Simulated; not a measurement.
Consider the substitution at a C–N bond: `CNB(C)O` + `CSCO` → `COCSC` + `CB(N)O`.

Isolated molecules relaxed with PBE0-D4/def2-TZVP; ΔE leaves out vibrations. CCSD(T)/CBS is the MP2 limit (def2-TZVPP, def2-QZVPP) plus CCSD(T) − MP2 in def2-TZVPP, frozen cores. This one scheme is used for every species. DFT in def2-TZVPP. B3LYP here is the variant with VWN-RPA as its local correlation; programs differ in this. One conformer a species, not always the lowest.

```json
{"level": "PBE-D4", "ΔE (kJ/mol)": "0.8", "difference from CCSD(T)/CBS": "-0.1"}
{"level": "r2SCAN-D4", "ΔE (kJ/mol)": "-2.1", "difference from CCSD(T)/CBS": "-3.0"}
{"level": "PBE0-D4", "ΔE (kJ/mol)": "1.3", "difference from CCSD(T)/CBS": "0.4"}
{"level": "B3LYP-D4", "ΔE (kJ/mol)": "-2.2", "difference from CCSD(T)/CBS": "-3.1"}
{"level": "ωB97X-V", "ΔE (kJ/mol)": "-1.9", "difference from CCSD(T)/CBS": "-2.8"}
{"level": "ωB97M-V", "ΔE (kJ/mol)": "-1.2", "difference from CCSD(T)/CBS": "-2.1"}
{"level": "B2PLYP", "ΔE (kJ/mol)": "-1.2", "difference from CCSD(T)/CBS": "-2.1"}
{"level": "PBE", "ΔE (kJ/mol)": "1.7", "difference from CCSD(T)/CBS": "0.8"}
{"level": "r2SCAN", "ΔE (kJ/mol)": "-1.9", "difference from CCSD(T)/CBS": "-2.8"}
{"level": "PBE0", "ΔE (kJ/mol)": "2.2", "difference from CCSD(T)/CBS": "1.3"}
{"level": "B3LYP", "ΔE (kJ/mol)": "-0.8", "difference from CCSD(T)/CBS": "-1.7"}
{"level": "HF/def2-TZVPP", "ΔE (kJ/mol)": "-3.4", "difference from CCSD(T)/CBS": "-4.3"}
{"level": "MP2/def2-TZVPP", "ΔE (kJ/mol)": "-0.4", "difference from CCSD(T)/CBS": "-1.3"}
{"level": "SCS-MP2/def2-TZVPP", "ΔE (kJ/mol)": "-1.3", "difference from CCSD(T)/CBS": "-2.2"}
{"level": "CCSD/def2-TZVPP", "ΔE (kJ/mol)": "-0.3", "difference from CCSD(T)/CBS": "-1.2"}
{"level": "CCSD(T)/def2-TZVPP", "ΔE (kJ/mol)": "-0.5", "difference from CCSD(T)/CBS": "-1.4"}
{"level": "HF/def2-QZVPP", "ΔE (kJ/mol)": "-3.1", "difference from CCSD(T)/CBS": "-4.0"}
{"level": "MP2/def2-QZVPP", "ΔE (kJ/mol)": "0.5", "difference from CCSD(T)/CBS": "-0.4"}
{"level": "SCS-MP2/def2-QZVPP", "ΔE (kJ/mol)": "-0.3", "difference from CCSD(T)/CBS": "-1.2"}
{"level": "HF/CBS(def2)", "ΔE (kJ/mol)": "-3.1", "difference from CCSD(T)/CBS": "-4.0"}
{"level": "MP2/CBS(def2)", "ΔE (kJ/mol)": "1.0", "difference from CCSD(T)/CBS": "0.1"}
{"level": "CCSD/CBS(def2)", "ΔE (kJ/mol)": "1.2", "difference from CCSD(T)/CBS": "0.3"}
{"level": "CCSD(T)/CBS", "ΔE (kJ/mol)": "0.9", "difference from CCSD(T)/CBS": "0"}
```

Largest T1 diagnostic among the species: 0.011.

CCSD(T)/CBS has its own doubt, a few kJ/mol and more with outer-core shells, so smaller differences from it don't rank the levels.

Wall times of runs on species here (10 to 13 atoms): PBE-D4/def2-TZVPP single point (4 runs), 2 to 3.1 s each on 2 to 4 threads; r2SCAN-D4/def2-TZVPP single point (4 runs), 3.8 to 6 s each on 2 to 4 threads; wB97X-V/def2-TZVPP single point (4 runs), 6.5 to 9 s each on 2 to 4 threads; MP2/def2-QZVPP single point (3 runs), 21 to 31 s each on 2 to 4 threads; CCSD(T)/def2-QZVPP single point, 39 s on one NVIDIA H100 GPU, with 2 threads; PBE0-D4/def2-TZVP vibrational analysis (3 runs), 2 to 3.2 min each on 2 to 4 threads. They ran on various AMD EPYC, Arm Neoverse and Intel Xeon processors (where recorded). Some hosts and some GPUs were shared, and the program was a development build.
